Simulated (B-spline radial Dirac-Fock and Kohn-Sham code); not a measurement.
## Core-level shifts of plutonium with charge state

These are calculated numbers from a B-spline atomic structure program; the model is Dirac-Fock ΔSCF + Breit + QED. Each ion is free and in its tabulated ground configuration. The model has no electron correlation.

Reference: Pu²⁶⁺, [Xe] 4f14, with L1 23812.7 eV, L3 18755.5 eV, M5 4465.7 eV, N5 1463.7 eV, N7 1086.6 eV. Shifts from it, in eV (a dash: the subshell is empty, belongs to an open shell averaged over j, or its hole state is left out as unreliable):

| ion | configuration | L1 | L3 | M5 | N5 | N7 |
| --- | --- | --- | --- | --- | --- | --- |
| Pu²⁷⁺ | [Kr] 4d10 4f14 5s2 5p5 | +46.2 | +46.1 | +44.2 | +41.1 | +41.4 |
| Pu²⁸⁺ | [Kr] 4d10 4f14 5s2 5p4 | +93.1 | +92.9 | +88.9 | +82.7 | +83.2 |
| Pu²⁹⁺ | [Kr] 4d10 4f14 5s2 5p3 | +140.7 | +140.3 | +134.2 | +124.7 | +125.5 |
| Pu³⁰⁺ | [Kr] 4d10 4f14 5s2 5p2 | +188.9 | +188.4 | +180.1 | +167.2 | +168.2 |
| Pu³¹⁺ | [Kr] 4d10 4f14 5s2 5p1 | +237.8 | +237.1 | +226.5 | +210.1 | +211.4 |
| Pu³²⁺ | [Kr] 4d10 4f14 5s2 | ? | ? | ? | ? | ? |

Question: Give the missing shifts for Pu³²⁺.

Answer: L1 +287.3, L3 +286.5, M5 +273.5, N5 +253.5, N7 +255.1 (eV).
